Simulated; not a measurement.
The numbers below are computed, except where a source is named.
Cf+, configuration [Rn] 5f9 7s1.5 7p0.5 (fractional occupations, a model configuration). Code: a radial shooting solver on a logarithmic mesh with Libxc functionals. Model: Dirac Kohn-Sham, PBE, spin-unpolarised, spherical densities, finite nucleus; open shells fill j = l - 1/2 first; Fermi nuclear charge, rms radius 5.84 fm (estimated from 0.836 A^(1/3) + 0.57 fm).

Spin-orbit splittings of the eigenvalues, e(l+1/2) - e(l-1/2), with zeta = 2 splitting/(2l+1) and mean radii in bohr:

shell  occ.  splitting (eV)  zeta (eV)  <r> j=l-1/2  <r> j=l+1/2
2p        6            5266       3510      0.04100      0.05209
3p        6            1233      822.2       0.1250       0.1448
3d       10           240.6      96.25       0.1244       0.1301
4p        6           331.7      221.1       0.2858       0.3239
4d       10           59.54      23.81       0.3182       0.3293
4f       14           16.32      4.662       0.3131       0.3185
5p        6           84.29      56.19       0.6089       0.6892
5d       10           12.56      5.023       0.7570       0.7846
5f        9           1.714     0.4896        1.125        1.161
6p        6           13.62      9.079        1.436        1.690
7p      0.5           1.314     0.8761        4.129        4.769

Time and hardware: the calculation behind this took 0.21 s (wall time) on one thread (processor not recorded).
